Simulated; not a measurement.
Dispersion coefficients C6 (hartree bohr^6) between ground-configuration atoms and ions, from the Casimir-Polder integral (3/pi) of alpha_A(iw) alpha_B(iw). Calculated with a radial shooting solver on a logarithmic mesh with Libxc functionals: non-relativistic Kohn-Sham, LDA (Slater exchange, Perdew-Wang correlation), spin-polarised, spherical densities, point nucleus; open shells are filled with parallel spins first (spin-orbit coupling, left out, can overturn this in heavy ions). Response by self-consistent Sternheimer equations with the Hartree and adiabatic LDA kernel. For heavy and open-shell atoms this level of theory can miss by tens of per cent.

| C6 | Cm+ | Ru | Nd3+ | Mo | Tm2+ | Ge+ | Pm | Al | Rh |
|---|---|---|---|---|---|---|---|---|---|
| Cm+ | 1488 |  |  |  |  |  |  |  |  |
| Ru | 930.1 | 588.8 |  |  |  |  |  |  |  |
| Nd3+ | 184.8 | 126.3 | 42.25 |  |  |  |  |  |  |
| Mo | 1089 | 686.1 | 142.1 | 801.3 |  |  |  |  |  |
| Tm2+ | 174.7 | 119.0 | 39.79 | 134.0 | 37.54 |  |  |  |  |
| Ge+ | 371.5 | 242.7 | 60.82 | 279.4 | 57.08 | 107.7 |  |  |  |
| Pm | 2330 | 1425 | 247.9 | 1684 | 235.1 | 537.1 | 3803 |  |  |
| Al | 923.7 | 578.4 | 112.0 | 677.6 | 105.5 | 232.8 | 1437 | 578.5 |  |
| Rh | 871.4 | 552.3 | 119.7 | 643.1 | 112.8 | 228.3 | 1333 | 541.4 | 518.1 |

Static polarisabilities (bohr^3): Cm+ ([Rn] 5f7 7s2) 110.9, Ru ([Kr] 4d7 5s1) 63.45, Nd3+ ([Xe] 4f3) 6.967, Mo ([Kr] 4d5 5s1) 77.23, Tm2+ ([Xe] 4f13) 6.740, Ge+ ([Ar] 3d10 4s2 4p1) 18.71, Pm ([Xe] 4f5 6s2) 219.6, Al ([Ne] 3s2 3p1) 65.71, Rh ([Kr] 4d8 5s1) 59.14. The combination rule 2 Ca Cb / ((alpha_b/alpha_a) Ca + (alpha_a/alpha_b) Cb) gives 1433 for Al-Pm, against 1437 from the integral.

Cost: 9 timed runs behind this took 0.53 to 6.3 s of wall time each (median 1.4 s), on one thread (processor not recorded).
